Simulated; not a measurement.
Results of a calculation; reference values are marked as such.
Np I, configuration [Rn] 5f4.5 6d1 7s1.5 (fractional occupations, a model configuration). Level of theory: Dirac Kohn-Sham, LDA (Slater exchange, Perdew-Wang correlation), spin-unpolarised, spherical densities, finite nucleus; open shells are shared between the two j in proportion to 2j + 1; Fermi nuclear charge, rms radius 5.7436 fm (a radial shooting solver on a logarithmic mesh with Libxc functionals).

Unscreened Slater integrals over Kohn-Sham orbitals (cm^-1). Large and small components are both included.

integral          value
F0(6d5/2,6d5/2)   55872
F2(6d5/2,6d5/2)   27625
F4(6d5/2,6d5/2)   17739
F0(6d5/2,5f7/2)   71814
F2(6d5/2,5f7/2)   21931
F4(6d5/2,5f7/2)   11588
G1(6d5/2,5f7/2)   15411
G3(6d5/2,5f7/2)   10436
G5(6d5/2,5f7/2)  7565.2
F0(6d5/2,6d3/2)   58056
F2(6d5/2,6d3/2)   28738
G2(6d5/2,6d3/2)   28659
G4(6d5/2,6d3/2)   18448
F0(6d5/2,5f5/2)   72281
F2(6d5/2,5f5/2)   21355
F4(6d5/2,5f5/2)   11109
G1(6d5/2,5f5/2)   14031
G3(6d5/2,5f5/2)  9691.3
G5(6d5/2,5f5/2)  7074.4
F0(5f7/2,5f7/2)  135130
F2(5f7/2,5f7/2)   64603
F4(5f7/2,5f7/2)   41396
F6(5f7/2,5f7/2)   30119
F0(5f7/2,6d3/2)   76638
F2(5f7/2,6d3/2)   24927
G3(5f7/2,6d3/2)   12413
G5(5f7/2,6d3/2)  8986.5
F0(5f7/2,5f5/2)  137820
F2(5f7/2,5f5/2)   66095
F4(5f7/2,5f5/2)   42409
G2(5f7/2,5f5/2)   66018
G4(5f7/2,5f5/2)   42372
G6(5f7/2,5f5/2)   30850
F0(6d3/2,6d3/2)   60504
F2(6d3/2,6d3/2)   30174
F0(6d3/2,5f5/2)   77193
F2(6d3/2,5f5/2)   24359
G1(6d3/2,5f5/2)   16946
G3(6d3/2,5f5/2)   11617
F0(5f5/2,5f5/2)  140620
F2(5f5/2,5f5/2)   67717
F4(5f5/2,5f5/2)   43523

The calculation behind this needed 0.22 s on one thread (processor not recorded).
